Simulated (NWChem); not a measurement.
```json
[
 {"": "A", "SMILES": "[O]=[W]([Cl])([Cl])([Cl])[Cl]", "formula": "WOCl4", "geometry optimised at": "PBE0/def2-SVP"},
 {"": "B", "SMILES": "[C@H]1([Si@@H](F)C[SiH2]1)[SiH3]", "formula": "C2H9FSi3", "geometry optimised at": "PBE0/def2-SVP"},
 {"": "C", "SMILES": "C=C1OC(=O)[SiH2]1", "formula": "C3H4O2Si", "geometry optimised at": "PBE0/def2-SVP"},
 {"": "D", "SMILES": "[NH2][Al]([NH2])[Cl]", "formula": "AlN2H4Cl", "geometry optimised at": "PBE0/def2-SVP"}
]
```

Task: Rank by dipole moment, lowest first, as NWChem gives it at OLYP/def2-SVP; def2 core potentials past Kr. Flexible species stand in one conformer each, which need not be the lowest.

Result: A (0.54 D), B (1.23 D), D (2.64 D), C (3.33 D)
